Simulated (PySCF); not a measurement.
Theory: GFN2-xTB structure, shielding tensors at PBE0/pcSseg-1 (GIAO), in PySCF (relativity neglected, equivalent nuclei averaged, no solvent, one conformer).

Referencing at the same level of theory: 1H (31.72 ppm) and 13C (186.93 ppm) vs TMS. Shifts are as computed. Against solution values, carbons near 30 ppm lie about +3 ppm off and those near 130 ppm about +5 ppm; carbons on Cl a further +6 ppm. Of 1211 compounds with measured shifts, 218 miss one by over three times the rms of a fit or turn the order of signals round; such compounds aren't used in these exercises. Carbons bonded to Cl come out too deshielded. OH and NH positions are gas-phase values without hydrogen bonding to other molecules.

(1) Order these molecules by the shift of their most shielded carbon-bound hydrogen, lowest δ first.
A. C#C[C@H]1CC(=C\F)/C1=C/C
B. C=C=PC1CC1
C. Cc1ccc[pH]1
D. CCC/C=N\[SiH2]O
E. O=C(Cl)c1ccc(C(=O)Cl)cc1

(2) Order these molecules by the shift of their most deshielded carbon-bound hydrogen, lowest δ first.
A. C#C[C@H]1CC(=C\F)/C1=C/C
B. O=C(Cl)c1ccc(C(=O)Cl)cc1
C. C=C=PC1CC1

(3) How many 13C and 1H signals does each give (equivalence by symmetry and fast rotation, but not about amide C–N or C=N bonds)? `C#C[C@H]1CC(=C\F)/C1=C/C`, `O=C(Cl)c1ccc(C(=O)Cl)cc1`, `C=C=PC1CC1`, `CCC/C=N\[SiH2]O`, `Cc1ccc[pH]1`

Answers

(1) B (0.39 ppm, hydrogen on a three-membered-ring carbon), D (0.98 ppm, hydrogen on a methyl carbon), A (1.75 ppm, hydrogen on a terminal alkyne carbon), C (2.48 ppm, hydrogen on a methyl carbon on an unsaturated ring), E (8.73 ppm, hydrogen on an aromatic CH).

(2) C (5.87 ppm, hydrogen on a terminal =CH2 carbon), A (7.35 ppm, hydrogen on an alkene CH), B (8.73 ppm, hydrogen on an aromatic CH).

(3) C#C[C@H]1CC(=C\F)/C1=C/C: 9 C, 7 H; O=C(Cl)c1ccc(C(=O)Cl)cc1: 3 C, 1 H; C=C=PC1CC1: 4 C, 4 H; CCC/C=N\[SiH2]O: 4 C, 6 H; Cc1ccc[pH]1: 5 C, 5 H.

Run times: 5 timed runs behind this (PBE0/pcSseg-1 NMR shielding; inputs of 13 to 19 atoms) took 24 s to 2.6 min of wall time each (median 50 s), on one thread of Arm Neoverse N1 (where recorded). Some hosts were shared with other jobs.
